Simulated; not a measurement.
CLi6, SMILES [Li]<-[C](->[Li])([Li])([Li])([Li])[Li].

Geometry optimised at B3LYP-D3(BJ)/def2-TZVP.

Two levels are set side by side: PBE/def2-TZVPD and PBE0/def2-TZVPD. Energy differences of separate SCF runs at the same geometry; the states with an electron removed or added have multiplicity 2 and 2. Differences are taken from unrounded values.

```csv
quantity,PBE0
vertical ionisation energy (eV),4.22
vertical electron affinity (eV),0.44
vertical singlet–triplet gap (eV),0.75
```

Q: What does PBE give, and how far is it from PBE0? (The exact figures need the calculation; the answer reports its results.)

A: 
| quantity | PBE | PBE minus PBE0 |
|---|---|---|
| vertical ionisation energy (eV) | 4.33 | 0.11 |
| vertical electron affinity (eV) | 0.45 | 0.01 |
| vertical singlet–triplet gap (eV) | 0.80 | 0.05 |
